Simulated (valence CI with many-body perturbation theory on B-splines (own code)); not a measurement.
**A CI+MBPT run for Rn80+**

Computed by configuration interaction combined with many-body perturbation theory (CI+MBPT): four valence electrons over a frozen Dirac-Fock core [He], radial functions for each j: 11 s, 11 p, 9 d, 7 f, 5 g, 2 h, 1 i, with the one-electron correlation potential Σ1 (screened to all orders), the two-electron term Σ2, the three-electron term Σ3, Breit, model QED; selected single and double excitations, second order for the rest (own B-spline code, finite nucleus).

Command, and the settings that its task file holds:

```sh
python run_cv.py task.json out
```

```
atom Rn  Z=86  mass_number=222  rms_radius_fm=5.6915
core [He]
valence 2s2 2p2
avg = 1
basis = L
breit = 1
cap = 40000
capref = 1200
cscale = 1
de = 0.0
dress = 0
eps = 2e-08
h = 0.27
hh = 1
l2 = 3
lcore = 6
maxit = 60
n2 = 5
natural = 1
nlev = 60
nno = [7, 7, 6, 5, 4, 2, 1]
nroot = 26
nsp = [4, 4, 3, 2, 1, 0, 0]
pt2 = 1
qed = 1
rpa = 1
s1 = 1
s2 = 1
s3 = 1
screen = 1
tol = 2e-05
```

It took 3.4 min on 1 thread of Arm Neoverse V2, on a shared host.

Log. The first blocks belong to the next ion, which gives the ionisation energy. Fields: 2J, parity (1 odd), roots, reference size, generating configurations, candidates as configurations/state functions, variational space P, stored matrix elements, Davidson steps; e2 is the range of second-order energies in hartree. The first line gives the box (bohr), its intervals, the orbitals and the steps of their self-consistent field. Window is the range of levels sought, series limit the energy at which the first omitted orbital would enter, core excitation an estimate of the first excitation out of the core, left out the lowest levels not solved, and shifts from estimates the range by which levels moved from their first estimate, all in cm⁻¹.

```
rmax 1.0 intervals 53 orbitals 81 references ['2s2 2p2', '2s 2p3', '2p4'] scf 2 t 0.4
2J=1 par=1 roots 2 ref 40 generators 2 cand 2895/4152 P 1790/2717 nnz 1.5e+06 it 5
2J=1 par=1 roots 2 ref 40 generators 2 cand 1137/1475 P 2039/3119 nnz 2e+06 it 4
   second order: generators 2 cand 888/1073 e2 -0.00000 -0.00000
reference levels 672, estimated 467, window 150683112 1/cm; series limit 182442339, core excitation 663832212
2J=0 par=0 roots 12 ref 38 generators 11 cand 18460/31049 P 5366/7999 nnz 3.6e+06 it 5
2J=0 par=0 roots 12 ref 38 generators 17 cand 18570/30761 P 13143/21654 nnz 2.2e+07 it 6
   second order: generators 20 cand 12980/21374 e2 -0.00003 -0.00000
2J=2 par=0 roots 20 ref 82 generators 13 cand 25057/92262 P 2679/7998 nnz 5.1e+06 it 5
2J=2 par=0 roots 20 ref 82 generators 18 cand 23694/87985 P 11328/39997 nnz 7.7e+07 it 8
   second order: generators 23 cand 21294/74139 e2 -0.00057 -0.00013
2J=4 par=0 roots 22 ref 91 generators 14 cand 27939/131836 P 2465/8000 nnz 5.6e+06 it 5
2J=4 par=0 roots 22 ref 91 generators 20 cand 29403/142701 P 9638/39994 nnz 8.2e+07 it 7
   second order: generators 24 cand 27300/136665 e2 -0.00129 -0.00044
2J=4 par=1 roots 19 ref 99 generators 14 cand 27931/131658 P 2395/7991 nnz 5.7e+06 it 6
2J=4 par=1 roots 19 ref 99 generators 18 cand 26725/127406 P 9513/39998 nnz 8.2e+07 it 8
   second order: generators 22 cand 19607/95399 e2 -0.00107 -0.00027
2J=2 par=1 roots 20 ref 88 generators 15 cand 25159/92426 P 2851/7999 nnz 5.2e+06 it 5
2J=2 par=1 roots 20 ref 88 generators 20 cand 25698/93148 P 11818/39998 nnz 7.7e+07 it 7
   second order: generators 25 cand 20963/74287 e2 -0.00055 -0.00008
2J=6 par=1 roots 9 ref 76 generators 8 cand 24491/130270 P 2540/7991 nnz 5.6e+06 it 5
2J=6 par=1 roots 9 ref 76 generators 12 cand 25950/143488 P 9127/39994 nnz 9.1e+07 it 7
   second order: generators 17 cand 24596/138606 e2 -0.00049 -0.00020
2J=0 par=1 roots 8 ref 34 generators 7 cand 14812/23679 P 5205/8000 nnz 3.7e+06 it 5
2J=0 par=1 roots 8 ref 34 generators 11 cand 13789/21735 P 10778/17492 nnz 1.6e+07 it 6
   second order: generators 14 cand 9540/14009 e2 -0.00002 -0.00000
2J=6 par=0 roots 11 ref 61 generators 6 cand 23061/125318 P 2310/8000 nnz 5.8e+06 it 6
2J=6 par=0 roots 11 ref 61 generators 11 cand 28779/161679 P 8250/39995 nnz 9.7e+07 it 8
   second order: generators 14 cand 25375/139871 e2 -0.00072 -0.00028
2J=8 par=1 roots 3 ref 44 generators 3 cand 14319/79562 P 2330/7997 nnz 6e+06 it 5
2J=8 par=1 roots 3 ref 44 generators 5 cand 17074/99202 P 6852/31771 nnz 8e+07 it 6
   second order: generators 7 cand 12552/75428 e2 -0.00005 -0.00005
2J=8 par=0 roots 5 ref 28 generators 3 cand 16396/99333 P 2332/7992 nnz 5.7e+06 it 5
2J=8 par=0 roots 5 ref 28 generators 6 cand 17813/117800 P 7627/39996 nnz 1.2e+08 it 5
   second order: generators 6 cand 12518/85796 e2 -0.00009 -0.00003
2J=10 par=0 roots 2 ref 8 generators 2 cand 8568/47684 P 2334/8000 nnz 8e+06 it 4
2J=10 par=0 roots 2 ref 8 generators 2 cand 7364/42192 P 4604/21153 nnz 5.3e+07 it 5
   second order: generators 3 cand 8667/57447 e2 -0.00005 -0.00003
left out: unestimated 171658369, estimated 161001736, shifts from estimates -91 to 144
operators 0.1
```

The Davidson iterations converged.

The last digits are not significant, and no measured levels were compared; by estimate large intervals hold to a few tenths of a per cent, small ones and those within an open d or f shell to about a per cent.

* Valence energy: -3988.708 hartree
* Ionisation energy: 26315 eV (NIST: 26310 ± 150 eV (theoretical))
* Reference configurations for the orbitals: 2s2 2p2, 2s 2p3, 2p4
* Radial orbitals: 81
* Box radius: 1.041 bohr
* Largest variational space: 39998
* Lowest levels: (2s^2 2p1/2^2) J=0 0.00, (2s^2 2p1/2 2p3/2) J=1 23149, (2s^2 2p1/2 2p3/2) J=2 23291, (2s 2p1/2^2 2p3/2) J=2 26303, (2s 2p1/2^2 2p3/2) J=1 27176, (2s^2 2p3/2^2) J=2 46747, (2s^2 2p3/2^2) J=0 47383, (2s 2p1/2 2p3/2^2) J=2 [a] 49185, (2s 2p1/2 2p3/2^2) J=3 49561, (2s 2p1/2 2p3/2^2) J=0 50245, (2s 2p1/2 2p3/2^2) J=1 [a] 50467, (2s 2p1/2 2p3/2^2) J=2 [b] 50521, (2s 2p1/2 2p3/2^2) J=1 [b] 50571, (2p1/2^2 2p3/2^2) J=2 53855 × 10³ cm⁻¹

Levels are named by their leading jj configuration (3d3/2^4 stands for four electrons in 3d with j = 3/2), which in mixed levels can hold well under half, so a name can repeat and another be missing. Letters in brackets count levels of one name in rising energy.
